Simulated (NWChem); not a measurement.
|  | SMILES | formula | geometry optimised at |
|---|---|---|---|
| A | N#C[C@@H](F)[SiH3] | C2H4FNSi | PBE0/def2-SVP |
| B | N#C/C=C/F | C3H2FN | PBE0/def2-SVP |
| C | FC1=C(F)CC1 | C4H4F2 | PBE0/def2-SVP |
| D | FB1C=CC=N1 | C3H3BFN | B3LYP/6-31G* (spherical d) |

Task: Rank by dipole moment, lowest first, as NWChem gives it at MPW1K/def2-SVP. Flexible species stand in one conformer each, which need not be the lowest.

Result: C (2.25 D), B (2.84 D), D (3.25 D), A (3.50 D)
